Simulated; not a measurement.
cyclo-(SnF2)3 (Sn₃F₆). Total charge 0; singlet. Geometry relaxed at PBE-D4/def2-SVP.

Cartesian coordinates in Å:
```
Sn 0.495 1.896 0.455
F -1.463 0.993 0.907
F -0.594 1.313 -1.370
Sn -1.820 -0.411 -0.753
F -0.820 -1.632 0.785
F 0.051 -1.313 -1.492
Sn 1.324 -1.485 0.299
F 1.848 0.479 -0.553
F 0.978 0.160 1.723
```

In the def2 sets Sn takes a core potential; there is no spin–orbit coupling.

Question: Estimate the harmonic wavenumbers at RKS PBE-D4/def2-SVP (unscaled). Is this a minimum?

Answer: 80, 80, 130, 130, 190, 205, 205, 232, 234, 262, 267, 267, 268, 301, 301, 348, 406, 406, 411, 413, 413 cm⁻¹. Yes, no mode is imaginary beyond noise. Zero-point energy 33.2 kJ/mol. Run time 97 s (4 threads of Arm Neoverse V1 on a shared host).
